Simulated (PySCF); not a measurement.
Several compounds and their computed core spectra got separated.

Method: delta-SCF UKS SCAN, pcX-2 on the ionised atom, pcseg-1 elsewhere, spin-free X2C in PySCF 2.14.0. Geometries: PBE0-D3(BJ)/def2-SVP; isolated species, one conformer each.

Line lists (1s up to Mg, 2p3/2 beyond, nothing for Al or Ge; areas count atoms within a level, one atom standing for each set equivalent by bonding):
1. C 1s: 292.81 (area 1), 292.88 (area 1), 294.09 (area 1) eV; N 1s: 405.56 eV; F 1s: 693.30 eV
2. C 1s: 289.65 (area 1), 290.31 (area 1), 292.26 (area 1) eV; F 1s: 692.65 eV; Si 2p3/2: 106.71 eV; Cl 2p3/2: 206.63 eV
3. C 1s: 289.57 (area 2), 290.00 (area 1), 290.33 (area 1), 290.44 (area 2) eV

Structures:
A. `C[CH](C)[GeH]1[CH2]C[CH2]1`
B. `N#CCCF`
C. `C=C(F)[SiH2][CH2][AlH-]1[Cl+][AlH2-][Cl+]1`

Match each list to its structure.

- 1 = B: no other candidate has this set of levels. C 1s: 292.81 nitrile carbon, 292.88 sp3 carbon next to a nitrile, 294.09 sp3 C–F carbon; N 1s: 405.56 nitrile nitrogen; F 1s: 693.30 alkyl fluorine.
- 2 = C: no other candidate has this set of levels. C 1s: 289.65 sp3 carbon bound to silicon, 290.31 terminal =CH2 carbon, 292.26 vinylic C–F carbon; F 1s: 692.65 vinyl fluorine; Si 2p3/2: 106.71 SiH2 silicon; Cl 2p3/2: 206.63 chlorine bonded to 2 Al (×2).
- 3 = A: no other candidate has this set of levels. C 1s: 289.57 sp3 carbon bound to germanium (×2), 290.00 sp3 carbon bound to germanium, 290.33 four-membered-ring carbon, 290.44 methyl carbon (×2).

For 2p shells one spin-free hole was relaxed; a mean-field spin–orbit operator and the ground-state splitting of the three 2p orbitals were then diagonalised within the shell. The shell's mean is (2 × 2p3/2 + 2p1/2)/3, and the degeneracies 2j + 1 give areas of 2:1.

Cost: 3 timed runs behind this (inputs of 9 to 21 atoms) took 17 s to 6 min of wall time each, on one thread (processor not recorded).
